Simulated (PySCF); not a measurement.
## Assigning NMR signals

Mapped SMILES: `[CH3:1][SiH:2]([CH3:3])[c:4]1[o:5][cH:6][cH:7][c:8]1[F:9]`; H(Xn) means a hydrogen on atom n.

All values are calculated (PySCF 2.14.0 with density-fitted response routines): PBE0-D3(BJ)/def2-SVP structure, σ from GIAO-HF/pcSseg-1. Relativity neglected, one averaged value for each set of equivalent atoms, one computed conformer, no solvent.

Referencing at the same level of theory: TMS for $^{13}$C (σref 190.85) and $^{1}$H (σref 31.69).

(1) Assign these signals to the numbered atoms. $^{13}$C{$^{1}$H} NMR (computed): δ 171.7 (C), 156.5 (CH), 144.0 (C), 106.6 (CH), -3.2 (CH3).

(2) Assign these signals to the numbered atoms. $^{1}$H NMR (400 MHz, computed): δ 7.65 (m, 1H), 6.48 (m, 1H), 4.41 (sept, 1H), 0.40 (d, 6H).

Results:

(1) 
| δ (ppm) | atoms | environment | reason |
| --- | --- | --- | --- |
| 171.7 | C8 | aromatic carbon bearing fluorine | σ withdrawal by the attached heteroatom moves it downfield of the ring CH carbons |
| 156.5 | C6 | aromatic CH next to the ring oxygen | – |
| 144.0 | C4 | substituted aromatic carbon next to the ring oxygen | – |
| 106.6 | C7 | aromatic CH | – |
| -3.2 | C1/C3 | methyl carbon bonded to Si | an electropositive neighbour leaves it electron-rich and shielded |

(2) 
7.65 → H(C6), hydrogen on an aromatic CH next to the ring oxygen: it sits in the deshielding region of the aromatic ring current
6.48 → H(C7), hydrogen on an aromatic CH: ring-current deshielding
4.41 → H(Si2), hydrogen on a silicon bonded to 3 C
0.40 → H(C1)/H(C3), hydrogen on a methyl carbon bonded to Si: an electropositive neighbour shields it, as in TMS itself

Splittings by $^{19}$F in the carbon and heteronuclear signals aren't shown, as no couplings were computed. Shifts are as computed. Against solution values, carbons near 30 ppm lie about -0 ppm off and those near 130 ppm about +7 ppm. Of 1309 compounds with measured shifts, 239 miss one by over three times the rms of a fit or turn the order of signals round; such compounds aren't used in these exercises. No couplings were computed; multiplicities are counted from neighbouring protons, with m where these are inequivalent, close in shift, in a saturated or five-membered ring or joined by F or P, and br s for small geminal =CH2 splittings.

The HF/pcSseg-1 NMR shielding run behind this (18 atoms in its input) took 35 s (wall time) on one thread of Arm Neoverse N1, with a peak memory of 0.92 GiB. The host was shared, so the time is rough.
